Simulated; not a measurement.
Values are calculated unless marked as measured or tabulated.
All-electron atom: Pb3+ in [Xe] 4f14 5d10 6s1 (the NIST ground configuration). Code: a radial shooting solver on a logarithmic mesh with Libxc functionals. Model: scalar-relativistic Kohn-Sham, HCTH/407, spin-polarised, spherical densities, finite nucleus; open shells are filled with parallel spins first (spin-orbit coupling, left out, can overturn this in heavy ions); Fermi nuclear charge, rms radius 5.5012 fm.

Unscreened Slater integrals over Kohn-Sham orbitals (cm^-1). They are taken over the spin-up orbitals.

F0(6s,6s): 95442
F0(6s,5d): 111710
G2(6s,5d): 24544
F0(6s,5p): 116710
G1(6s,5p): 9616.4
F0(6s,4f): 124890
G3(6s,4f): 3832.4
F0(5d,5d): 155880
F2(5d,5d): 81700
F4(5d,5d): 54591
F0(5d,5p): 174250
F2(5d,5p): 88077
G1(5d,5p): 107350
G3(5d,5p): 66823
F0(5d,4f): 200670
F2(5d,4f): 48452
F4(5d,4f): 22697
G1(5d,4f): 14629
G3(5d,4f): 14444
G5(5d,4f): 11759
F0(5p,5p): 202500
F2(5p,5p): 109240
F0(5p,4f): 250050
F2(5p,4f): 77030
G2(5p,4f): 27025
G4(5p,4f): 23537
F0(4f,4f): 442600
F2(4f,4f): 222630
F4(4f,4f): 142410
F6(4f,4f): 103280

Time and hardware: the calculation behind this took 0.33 s on one thread (processor not recorded).
